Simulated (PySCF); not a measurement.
C₆H₁₄OSi₂.
Geometry (GFN2-xTB, Å), atoms numbered from 1 in this order:
```
atom  x, y, z in Å
C1    -2.907    0.122    0.349
C2    -1.732    0.384   -0.206
C3    -1.628    1.256   -1.420
Si4   -0.108   -0.317    0.467
C5    -0.361   -1.346    2.043
C6     1.282    1.011    0.604
Si7    2.264    0.182   -0.813
O8     3.681   -0.495   -0.380
C9     0.942   -1.187   -0.893
H10   -3.832    0.519   -0.045
H11   -2.996   -0.500    1.222
H12   -2.609    1.577   -1.766
H13   -1.126    0.722   -2.225
H14   -1.031    2.139   -1.195
H15   -0.814   -0.755    2.833
H16   -1.004   -2.198    1.854
H17    0.588   -1.721    2.410
H18    0.969    2.034    0.423
H19    1.797    1.007    1.562
H20    2.441    1.024   -1.997
H21    4.410    0.041   -0.080
H22    1.315   -2.167   -0.610
H23    0.456   -1.302   -1.856
```

Computed, not measured: PBE0/pcSseg-1 in PySCF (dipole) on a GFN2-xTB geometry, gas phase.

Masses are those of the commonest isotopes; rigid-rotor values at the optimised geometry. The values belong to one conformer with, in the numbering `[CH2:1]=[C:2]([CH3:3])[Si@:4]1([CH3:5])[CH2:6][Si@@H:7]([OH:8])[CH2:9]1`, C1–C2–Si4–C5 -3°, C6–Si7–O8–H -67°.

**Question.** What are A, B and C (MHz)?

**Answer.** Ia = 252.41, Ib = 675.94, Ic = 802.75 u·Å²; 505379 MHz·u·Å²/I gives A = 2002, B = 747.7, C = 629.6 MHz.

**Question.** What kind of rotor is it?

**Answer.** An asymmetric top. Ray's parameter κ = (2B − A − C)/(A − C) = -0.828; −1 is the prolate and +1 the oblate limit.

**Question.** What does the inertial defect say?

**Answer.** Not planar: Δ = Ic − Ia − Ib = -125.60 u·Å². For a rigid frame Δ = −2 Σ m c², so Σ m c² = 62.80 u·Å² lies off the ab plane: 19.42 from hydrogen and 43.38 from heavier atoms. The atom farthest from that plane is 2.04 Å away.

**Question.** Give the other two planar moments, Paa and Pbb, and the rms extents of the mass along the axes.

**Answer.** Paa = Σ m a² = (Ib + Ic − Ia)/2 = 613.14 and Pbb = Σ m b² = (Ia + Ic − Ib)/2 = 189.61 u·Å². With the mass M = 158.06 u, the rms extents √(P/M) along a, b and c are 1.97, 1.10, 0.63 Å.

**Question.** List the rotational levels J(Ka,Kc) to J = 3 (K).

**Answer.** Above 0(0,0), as E/k:
J = 1: 1(0,1) 0.066, 1(1,1) 0.126, 1(1,0) 0.132
J = 2: 2(0,2) 0.198, 2(1,2) 0.253, 2(1,1) 0.270, 2(2,1) 0.450, 2(2,0) 0.451
J = 3: 3(0,3) 0.395, 3(1,3) 0.442, 3(1,2) 0.476, 3(2,2) 0.649, 3(2,1) 0.651, 3(3,1) 0.964, 3(3,0) 0.964
The levels of one J sum to (2J + 1)J(J + 1)(A + B + C)/3.

**Question.** Which types of transition are allowed, and where do some lines up to J = 3 fall?

**Answer.** The dipole components are |μa| = 0.12 D, |μb| = 0.17 D, |μc| = 1.20 D. Intensities carry the squares of the components, which stand as 0.01 : 0.02 : 1.00 (a : b : c). Some lines, for components of 0.1 D or more:

```
type  branch         J(Ka,Kc)   MHz  lower level (cm⁻¹)
   a       Q  2(1,1) ← 2(1,2)   354               0.176
   a       Q  3(1,2) ← 3(1,3)   708               0.307
   c       Q  2(1,2) ← 2(0,2)  1144               0.138
   b       Q  2(1,1) ← 2(0,2)  1499               0.138
   a       R  2(1,2) ← 1(1,1)  2636               0.088
   a       R  2(0,2) ← 1(0,1)  2746               0.046
   c       R  1(1,0) ← 0(0,0)  2750               0.000
   c       Q  3(2,2) ← 3(1,2)  3592               0.331
   c       Q  2(2,1) ← 2(1,1)  3764               0.188
   a       R  3(1,3) ← 2(1,2)  3950               0.176
   b       Q  2(2,1) ← 2(1,2)  4118               0.176
   a       R  3(2,1) ← 2(2,0)  4163               0.313
   c       R  2(1,1) ← 1(0,1)  4245               0.046
   a       R  3(1,2) ← 2(1,1)  4304               0.188
   b       R  3(1,3) ← 2(0,2)  5094               0.138
   c       Q  3(3,1) ← 3(2,1)  6533               0.452
   b       Q  3(3,0) ← 3(2,1)  6534               0.452
   b       R  3(2,2) ← 2(1,1)  7895               0.188
   c       R  3(2,2) ← 2(1,2)  8250               0.176
```

**Question.** Estimate the classical rotational partition function at 10 K, 100 K and 298.15 K.

**Answer.** Point group C1, symmetry number σ = 1; q = (√π/σ)·√((kT/h)³/(ABC)), k/h = 20836.6 MHz/K: 5490 at 10 K, 174000 at 100 K, 894000 at 298.15 K.

GFN2-xTB frequencies: not computed here. Constants of a rigid frame at the computed geometry: no zero-point averaging, no centrifugal distortion. A rigid rotor knows nothing of internal rotation, which can split or shift real lines.

Run time: the PBE0/pcSseg-1 NMR shielding run behind this (23 atoms in its input) took 61 s of wall time on one thread (processor not recorded).
